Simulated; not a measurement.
Relaxation of C₂H₃OSi (7 atoms, charge 1, multiplicity 1), to a largest force component of 0.015 eV/Å in at most 40 steps.

All numbers below come from RKS CAM-B3LYP-D4/6-31G* in the program.

```xyz
7
Properties=species:S:1:pos:R:3
C -0.653 1.007 -0.366
Si 0.654 0.267 0.555
C 0.345 -1.530 0.048
O 0.043 -2.535 -0.341
H -0.843 2.072 -0.361
H -1.331 0.431 -0.987
H 1.785 0.289 1.452
```

Question: Where does it end, and by what steps?

Answer: The run converged. Limits of this set-up: the dipole of an ion depends on the origin. After 6 steps the energy has fallen by 0.128 eV; O4 moved furthest, 0.22 Å.

```csv
step,energy less start (eV),largest force component (eV/Å),accepted
0,0.0000,1.736,yes
1,-0.0981,0.658,yes
2,-0.1227,0.143,yes
3,-0.1251,0.110,yes
4,-0.1060,0.565,no
5,-0.1274,0.030,yes
6,-0.1277,0.011,yes
```

```xyz
7
Properties=species:S:1:pos:R:3
C -0.648 1.055 -0.356
Si 0.567 0.214 0.479
C 0.338 -1.624 0.028
O 0.169 -2.694 -0.264
H -0.755 2.135 -0.282
H -1.368 0.555 -0.998
H 1.697 0.358 1.393
```

The run took 19 s on 1 thread of Arm Neoverse V2, with other jobs on the host, peak memory 0.14 GiB.
